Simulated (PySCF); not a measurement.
Spectra and structures to be paired. Method: TDDFT PBE0/def2-SVPD, vertical, gas phase, core orbitals frozen in the response (PySCF 2.14.0, density-fitted response routines). Geometries: PBE0-D3(BJ)/def2-SVP; one conformer of each isolated species. Triplets are in the Tamm–Dancoff approximation.

A. `CCOC1OCOCO1`
B. `C=C[C@@H]1CCC(=S)C1`
C. `CS(=O)(=O)c1cccnc1`

Lowest singlet levels (six at most, fewer where fewer were computed) with oscillator strengths:

1. 495 nm (f 0.000); 256 nm (f 0.004); 226 nm (f 0.074); 221 nm (f 0.256); 214 nm (f 0.027); 194 nm (f 0.000)
2. 271 nm (f 0.002); 256 nm (f 0.001); 224 nm (f 0.051); 214 nm (f 0.004); 202 nm (f 0.004); 201 nm (f 0.049); T1 4.02 eV
3. 160 nm (f 0.028); 156 nm (f 0.061); 152 nm (f 0.002); 150 nm (f 0.004); 149 nm (f 0.011); 147 nm (f 0.035); T1 7.51 eV

Task: Match each spectrum to its molecule.

Result: 1 = B, 2 = C, 3 = A.
- A: S1 at 7.76 eV, HOMO→LUMO (82%), HOMO→LUMO+1 (11%); Löwdin shares by element: HOMO oxygen 55% or more, carbon 19% or more (atoms not listed hold the other 26%); LUMO hydrogen 20% or more, carbon 19% or more (atoms not listed hold the other 61%); HOMO -8.20 and LUMO 0.69 eV.
- B: S1 at 2.51 eV, HOMO→LUMO (100%); S1 has the pattern of n→π* at C=S; HOMO -6.28 and LUMO -2.02 eV.
- C: S1 at 4.58 eV, HOMO→LUMO (98%); Löwdin shares by element: HOMO nitrogen 52%, carbon 24% or more (atoms not listed hold the other 24%); LUMO carbon 58% or more, nitrogen 14% (atoms not listed hold the other 29%); HOMO -7.97 and LUMO -1.79 eV.

Cost: 3 timed runs behind this (TDDFT PBE0/def2-SVPD; inputs of 17 to 19 atoms) took 56 s to 15 min of wall time each, on one thread (processor not recorded).
